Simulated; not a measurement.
Program: an electronic-structure code. Geometries: PBE0-D4/def2-TZVP. ΔE: electronic, gas phase. CBS: MP2 limit from def2 TZ/QZ plus the TZ coupled-cluster correction, frozen cores. Functionals use def2-TZVPP. Elements past krypton have def2 core potentials. For Ge, Sn outer-core shells are correlated without core-valence functions, which leaves a few kJ/mol of doubt a bond. Scalar relativity is left out up to krypton. Each species was taken in one conformer, which may not be the lowest.

`[F][Sn]([F])([F])[GeH3]` + `CC(Cl)CF` → `FC[CH](Cl)[GeH3]` + `[CH3][Sn]([F])([F])[F]`  (formal exchange of groups at a Ge–Sn bond)

```csv
level,ΔE (kJ/mol)
r2SCAN,57.1
HF/def2-TZVPP,59.7
```

Question: What does CCSD(T)/CBS give? (Best estimate.)

Answer: Computed: +48.3 kJ/mol. The listed levels differ from it by 8.8, 11.4 kJ/mol.

Largest T1 diagnostic among the species: 0.014.

In def2-TZVPP, CCSD(T) changes the Hartree–Fock value by −14.5 kJ/mol (the triples alone add −2.2 kJ/mol) and MP2 changes it by −16.6 kJ/mol.

CCSD(T)/CBS has its own doubt, a few kJ/mol and more with outer-core shells, so smaller differences from it don't rank the levels.

Wall times of runs on species here: CCSD(T)/def2-TZVPP single point (4 runs), 4.3 s to 4.3 min each. They ran on 2 to 4 threads of AMD EPYC 7R13 or Arm Neoverse N1 (where recorded), plus one NVIDIA H100 GPU for one of the runs. Some shared hosts and GPUs; development build.
